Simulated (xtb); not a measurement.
xtb input:

```bash
xtb mol.xyz --gfn 1 --sp --chrg 1 --uhf 1
```
mol.xyz:
```
6

P     -1.00461171    -0.37909113    -0.03250634
P      1.00461171     0.37909113     0.03250634
H     -1.59475521     0.19172810     1.11421367
H     -1.58868246     0.36373926    -1.07947105
H      1.58868246    -0.36373926     1.07947105
H      1.59475521    -0.19172810    -1.11421367
```

Q: What final total energy does it print?

A: -6.89951 Eh (GFN1-xTB).
